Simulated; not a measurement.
Species: Sn+. Configuration: [Kr] 4d9 5s2 5p1 4f1 (not the ground configuration). Method: scalar-relativistic Kohn-Sham, exchange-only PBE, spin-polarised, spherical densities, finite nucleus; open shells are filled with parallel spins first (spin-orbit coupling, left out, can overturn this in heavy ions); Fermi nuclear charge, rms radius 4.6519 fm; computed with a radial shooting solver on a logarithmic mesh with Libxc functionals.

Unscreened Slater integrals over Kohn-Sham orbitals (eV). They are taken over the spin-up orbitals.

| integral | value |
|---|---|
| F0(4f,4f) | 3.0926 |
| F2(4f,4f) | 1.5979 |
| F4(4f,4f) | 1.0381 |
| F6(4f,4f) | 0.75882 |
| F0(4f,5p) | 4.0039 |
| F2(4f,5p) | 0.94502 |
| G2(4f,5p) | 0.47068 |
| G4(4f,5p) | 0.30612 |
| F0(4f,5s) | 4.0386 |
| G3(4f,5s) | 0.23590 |
| F0(4f,4d) | 4.0871 |
| F2(4f,4d) | 0.25426 |
| F4(4f,4d) | 0.068573 |
| G1(4f,4d) | 0.088436 |
| G3(4f,4d) | 0.049667 |
| G5(4f,4d) | 0.033674 |
| F0(5p,5p) | 9.4609 |
| F2(5p,5p) | 5.1039 |
| F0(5p,5s) | 10.260 |
| G1(5p,5s) | 6.7417 |
| F0(5p,4d) | 11.840 |
| F2(5p,4d) | 3.2784 |
| G1(5p,4d) | 1.1230 |
| G3(5p,4d) | 1.0033 |
| F0(5s,5s) | 11.375 |
| F0(5s,4d) | 13.871 |
| G2(5s,4d) | 1.9062 |
| F0(4d,4d) | 23.125 |
| F2(4d,4d) | 11.640 |
| F4(4d,4d) | 7.6784 |

Derived for the open shells (J is the average intra-shell exchange parameter used in DFT+U). 4d: Racah B = F2/49 - 5 F4/441 = 0.1505 eV, C = 35 F4/441 = 0.6094 eV, C/B = 4.05, F4/F2 = 0.660, J = (F2 + F4)/14 = 1.380 eV. 5p: J = F2/5 = 1.021 eV. 4f: F4/F2 = 0.650, F6/F2 = 0.475, J = (286 F2 + 195 F4 + 250 F6)/6435 = 0.1320 eV.

The calculation behind this took 0.32 s of wall time on one thread of Arm Neoverse N1. The host was shared, so the time is rough.
